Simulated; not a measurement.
Consider the formal exchange of groups at a C–F bond: `FCCCl` + `BO` → `OBCCCl` + H–F.

Program: an electronic-structure code. Geometries: PBE0-D4/def2-TZVP. ΔE: electronic, gas phase. CCSD(T)/CBS is the MP2 limit (def2-TZVPP, def2-QZVPP) plus CCSD(T) − MP2 in def2-TZVPP, frozen cores. This one scheme is used for every species. One conformer a species, not always the lowest.

```csv
species,MP2/def2-QZVPP energy (Eh)
`FCCCl`,-637.95545
`BO`,-101.75483
`OBCCCl`,-639.38312
H–F,-100.36692
```

**Question.** Work out ΔE.

**Answer.** ΔE = (-639.38312) + (-100.36692) − (-637.95545) − (-101.75483) = -0.03976 Eh = -24.9 kcal/mol. CCSD(T)/CBS gives -23.0 kcal/mol.

Largest T1 diagnostic among the species: 0.014.

From PBE to PBE0 (25 % exact exchange), in def2-TZVPP and without D4, ΔE moves by −0.9 kcal/mol. The D4 term adds −2.0 kcal/mol with B3LYP and −1.1 kcal/mol with PBE0; it sums over pairs of atoms, weighted by their polarisabilities, and B3LYP, whose exchange is more repulsive, gets the larger term. In def2-TZVPP, CCSD(T) changes the Hartree–Fock value by −6.4 kcal/mol (the triples alone add −0.6 kcal/mol) and MP2 changes it by −8.9 kcal/mol.

B3LYP here is the variant with VWN-RPA as its local correlation; programs differ in this.

Wall-clock times of runs on species here (2 to 11 atoms): PBE0-D4/def2-TZVPP single point (4 runs), 0.15 to 2.2 s each on 2 to 4 threads; MP2/def2-QZVPP single point, 17 s on 4 threads. They ran on AMD EPYC 7R13 or Arm Neoverse V2 (where recorded). Some hosts were shared with other jobs. The program was a development build.
